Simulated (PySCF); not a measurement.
Al(F)(Cl)2(OH2) (AlCl₂FH₂O), SMILES O.[F][Al]([Cl])[Cl] (of its parts, which are bonded in the computed structure), neutral, multiplicity 1. Atoms are numbered in the order given.

```xyz
7

Al     0.2644    -0.0915    -0.0569
F      1.7467    -0.8730    -0.0575
Cl    -0.2505     0.9755     1.6919
Cl    -0.4537     0.6098    -1.8925
O     -0.7354    -1.7236     0.3752
H     -1.1796    -1.6384     1.2346
H     -0.1235    -2.4759     0.4303
```

The structure is a stationary point at ωB97X-D3(BJ)/def2-SVP.

All values below come from PBE/def2-TZVP (PySCF).

ESP charges are fitted to the potential on shells at 1.4 to 2.0 van der Waals radii. Atomic charges (e):

```csv
atom,ESP fit,meta-Löwdin,IAO,Löwdin
Al1,0.63,0.99,1.10,-1.05
F2,-0.37,-0.54,-0.57,-0.02
Cl3,-0.28,-0.36,-0.39,0.28
Cl4,-0.23,-0.33,-0.36,0.31
O5,-0.59,-0.54,-0.59,0.07
H6,0.40,0.39,0.41,0.21
H7,0.45,0.39,0.41,0.22
```
